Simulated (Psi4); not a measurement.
Calculation: SAPT0/jun-cc-pVDZ, frozen core (Psi4).

Psi4 input:

```
molecule {
0 1
C -0.39262077 -1.20048082 -1.40505032
Si 0.00001414 0.00001937 -0.00002676
C 0.00116158 1.76853117 -0.66471810
C -1.30893905 -0.16359635 1.35249699
C 1.70040245 -0.40442500 0.71726925
H -1.38205702 -0.99008417 -1.84393814
H -0.39905483 -2.24357190 -1.04759934
H 0.35493281 -1.12703643 -2.21228817
H 0.23143674 2.49387732 0.13322027
H -0.98152924 2.03565130 -1.08760016
H 0.75424810 1.89452265 -1.46023511
H -2.31392602 0.07213192 0.96482566
H -1.33741337 -1.18890992 1.75720900
H -1.10324781 0.52242957 2.19089942
H 1.73096696 -1.43278419 1.11401313
H 2.48745343 -0.31732987 -0.05008260
H 1.95817190 0.28105535 1.54160499
--
0 1
O 2.94520825 -0.02504095 -2.75799864
H 2.95024449 -0.96246436 -2.53892020
H 2.17186442 0.33507031 -2.31185661
units angstrom
symmetry c1
no_reorient
no_com
}
set basis jun-cc-pvdz
set scf_type df
set freeze_core true
energy('sapt0')
```

Part of the output:

```
    SAPT Results
  --------------------------------------------------------------------------------------------------------
    Electrostatics                 -0.33507205 [mEh]      -0.21026089 [kcal/mol]      -0.87973155 [kJ/mol]
      Elst10,r                     -0.33507205 [mEh]      -0.21026089 [kcal/mol]      -0.87973155 [kJ/mol]

    Exchange                        4.81020149 [mEh]       3.01844700 [kcal/mol]      12.62918226 [kJ/mol]
      Exch10                        4.81020149 [mEh]       3.01844700 [kcal/mol]      12.62918226 [kJ/mol]
      Exch10(S^2)                   4.80240415 [mEh]       3.01355410 [kcal/mol]      12.60871037 [kJ/mol]

    Induction                      -0.81816124 [mEh]      -0.51340393 [kcal/mol]      -2.14808205 [kJ/mol]
      Ind20,r                      -1.41268487 [mEh]      -0.88647314 [kcal/mol]      -3.70900361 [kJ/mol]
      Exch-Ind20,r                  0.85172768 [mEh]       0.53446719 [kcal/mol]       2.23621072 [kJ/mol]
      delta HF,r (2)               -0.25720406 [mEh]      -0.16139798 [kcal/mol]      -0.67528916 [kJ/mol]

    Dispersion                     -2.62807451 [mEh]      -1.64914166 [kcal/mol]      -6.90000868 [kJ/mol]
      Disp20                       -2.92088350 [mEh]      -1.83288207 [kcal/mol]      -7.66877857 [kJ/mol]
      Exch-Disp20                   0.29280898 [mEh]       0.18374041 [kcal/mol]       0.76876988 [kJ/mol]
      Disp20 (SS)                  -1.46044175 [mEh]      -0.91644103 [kcal/mol]      -3.83438928 [kJ/mol]
      Disp20 (OS)                  -1.46044175 [mEh]      -0.91644103 [kcal/mol]      -3.83438928 [kJ/mol]
      Exch-Disp20 (SS)              0.17008946 [mEh]       0.10673275 [kcal/mol]       0.44656981 [kJ/mol]
      Exch-Disp20 (OS)              0.12271953 [mEh]       0.07700767 [kcal/mol]       0.32220007 [kJ/mol]

  Total HF                          3.65696819 [mEh]       2.29478218 [kcal/mol]       9.60136866 [kJ/mol]
  Total SAPT0                       1.02889368 [mEh]       0.64564053 [kcal/mol]       2.70135997 [kJ/mol]
```
